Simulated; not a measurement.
Someone proposes this structure and relaxes it. H6O2Si2 (intended: SMILES O[SiH2][SiH2]O), force-field geometry of the drawing.

```xyz
10

O      2.0707     0.7124    -0.0552
Si     1.0054    -0.6330    -0.0681
Si    -1.0681     0.0608    -0.5272
O     -1.5710     1.1908     0.6626
H      1.7680     1.2635     0.7099
H      1.0211    -1.2866     1.2491
H      1.4380    -1.5907    -1.0965
H     -1.9814    -1.0917    -0.5305
H     -1.0841     0.7034    -1.8495
H     -1.5985     0.6711     1.5052
```
Charge 0, spin multiplicity 1.

Q: What does the optimisation end at, by PBE0/def2-TZVP, restricted?

A: After 13 energy evaluations the energy has fallen by 7.49 kcal/mol and the intended bonds are there. The end point (C1): minimum.

Final geometry:
Distances (Å): O1–Si2 1.655, O1–H5 0.958, Si2–Si3 2.356, Si2–H6 1.496, Si2–H7 1.486, Si3–O4 1.660, Si3–H8 1.494, Si3–H9 1.485, O4–H10 0.958; angles (°): Si2–O1–H5 117.3, O1–Si2–Si3 112.7, O1–Si2–H6 110.9, O1–Si2–H7 105.8, Si3–Si2–H6 108.4, Si3–Si2–H7 111.1, H6–Si2–H7 107.8, Si2–Si3–O4 111.5, Si2–Si3–H8 109.1, Si2–Si3–H9 111.4, O4–Si3–H8 111.1, O4–Si3–H9 105.0, H8–Si3–H9 108.7, Si3–O4–H10 117.1.

Bonds are judged by distance (1.2 times the sum of covalent radii, 1.32 for bridging hydrogen, 1.5 where pieces are held stiffly; atoms across a flat four-ring of two O, N, S or halogen bridges, and doubly bridged s-block atoms, are not joined).
